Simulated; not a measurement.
Reactions of `[F][GeH2][F]`.

Program: an electronic-structure code. Geometries: PBE0-D4/def2-TZVP. ΔE: electronic, gas phase. CCSD(T)/CBS is the MP2 limit (def2-TZVPP, def2-QZVPP) plus CCSD(T) − MP2 in def2-TZVPP, frozen cores. This one scheme is used for every species, atoms too. DFT in def2-TZVPP. B3LYP here is the variant with VWN-RPA as its local correlation; programs differ in this. No spin–orbit coupling; open shells (•) take unrestricted orbitals. Elements past krypton have def2 core potentials. For Ge, In, Zr outer-core shells are correlated without core-valence functions, so the limit isn't a true one: a few kJ/mol of doubt a bond, and 10 to 20 or more in all where bonds break to atoms. Scalar relativity is left out up to krypton. Each species was taken in one conformer, which may not be the lowest.

```csv
reaction,B2PLYP (kJ/mol),B3LYP-D4 (kJ/mol),PBE0-D4 (kJ/mol)
`[F][GeH2][F]` → H–F + `[F][GeH]`,181,168,184
`[F][GeH2][F]` → `[F][GeH][F]`• + H•,369,365,359
`[F][GeH2][F]` + `BCS` → `BC[S][GeH2][F]` + H–F,19,13,4
`[F][GeH2][F]` + `[CH3]`• → `[F][GeH][F]`• + CH₄,-95,-101,-99
`[F][GeH2][F]` + `N=C[SiH3]` → `[F][GeH2]/[N]=C/[SiH3]` + H–F,59,55,51
`[F][GeH2][F]` + `[OH][Zr]([OH])([F])[SH]` → `[OH][GeH2][F]` + `[OH][Zr]([F])([F])[SH]`,-17,-17,-19
`[F][GeH2][F]` + `C[BH][InH2]` → `[F][GeH2][InH2]` + `CBF`,-146,-151,-149
`[F][GeH2][F]` + `BO[SiH3]` → `BO[SiH2][GeH2][F]` + H–F,75,64,53
`[F][GeH2][F]` + `[F][GeH]([Cl])[GeH3]` → `[F][GeH]([F])[GeH3]` + `[F][GeH2][Cl]`,3,3,3
`[F][GeH2][F]` + CH₃NH₂ → `C[NH][GeH2][F]` + H–F,51,48,43
```

(1) Give the CCSD(T)/CBS values in the same order. (Best estimate.)

Largest T1 diagnostic: 0.017, for `[OH][Zr]([F])([F])[SH]`.

Answers

(1) Computed: 178, 388, 5, -84, 48, -16, -143, 61, 4, 38 kJ/mol.

Wall-clock times of runs on species here (2 to 11 atoms): PBE0-D4/def2-TZVPP single point (23 runs), 0.15 to 6 s each on 2 to 4 threads; PBE0-D4/def2-TZVP vibrational analysis (19 runs), 1.2 s to 2.6 min each on 2 to 4 threads, plus one NVIDIA H100 GPU for one of the runs. They ran on various AMD EPYC, Arm Neoverse and Intel Xeon processors (where recorded). Some hosts and some GPUs were shared, and the program was a development build.
